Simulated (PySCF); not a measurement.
## Structure and vertical S1–T1 gap

Method: TDA B3LYP/def2-SVP excited states, vertical, gas phase (PySCF 2.14.0). Geometry: GFN2-xTB.

Each molecule in one low-energy conformer.

(1) Order by vertical S1–T1 gap, lowest first.
A. CN(C)[SiH2][SiH2]S(=O)(=O)C(F)(F)F
B. O=S(=O)([SiH2][SiH2][SiH3])C(F)(F)F
C. C#C[SiH2][SiH2]S(=O)(=O)C(F)(F)F
D. N[SiH2][SiH2]S(=O)(=O)C(F)(F)F

Answers

(1) A (0.12 eV), D (0.22 eV), C (0.65 eV), B (0.77 eV).

All values:
| molecule | change | S1 (eV) | S1 from | f(S1) | T1 (eV) | T1 from | S1 − T1 (eV) | S0–T1 spin-orbit coupling (cm⁻¹) | S1–T1 spin-orbit coupling (cm⁻¹) |
| --- | --- | --- | --- | --- | --- | --- | --- | --- | --- |
| C#C[SiH2][SiH2]S(=O)(=O)C(F)(F)F | H replaced by ethynyl | 5.09 | HOMO→LUMO | 0.088 | 4.43 | HOMO→LUMO | 0.65 | 27.51 | 6.16 |
| CN(C)[SiH2][SiH2]S(=O)(=O)C(F)(F)F | H replaced by N(CH3)2 | 3.88 | HOMO→LUMO | 0.001 | 3.76 | HOMO→LUMO | 0.12 | 2.38 | 1.50 |
| N[SiH2][SiH2]S(=O)(=O)C(F)(F)F | H replaced by NH2 | 4.33 | HOMO→LUMO | 0.002 | 4.11 | HOMO−1→LUMO | 0.22 | 28.71 | 2.01 |
| O=S(=O)([SiH2][SiH2][SiH3])C(F)(F)F | H replaced by SiH3 | 5.08 | HOMO→LUMO | 0.089 | 4.32 | HOMO→LUMO | 0.77 | 37.23 | 8.73 |

Run times: 4 timed runs behind this (inputs of 16 to 22 atoms) needed 28 to 95 s of wall time each, on one thread of various AMD EPYC and Arm Neoverse processors. The hosts were shared, so the times are rough.
